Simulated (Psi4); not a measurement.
Input for Psi4:
```
memory 2 GB

molecule {
-1 1
  Cl    0.00000000    0.00000000    0.00000000
}

set basis 6-31g**
set scf_type pk
set puream true
set d_convergence 1e-8
set dft_radial_points 99
set dft_spherical_points 590

energy('wb97x')
print_variables()
```

Estimate the number of basis functions that WB97X/6-31G** in Psi4 1.11 returns for this input.

18

Give the total energy at the level WB97X/6-31G**.

-460.231217 Ha

Chloride is a bound anion, but 6-31G** has no diffuse functions, so its total energy lies above what a basis with them would give.
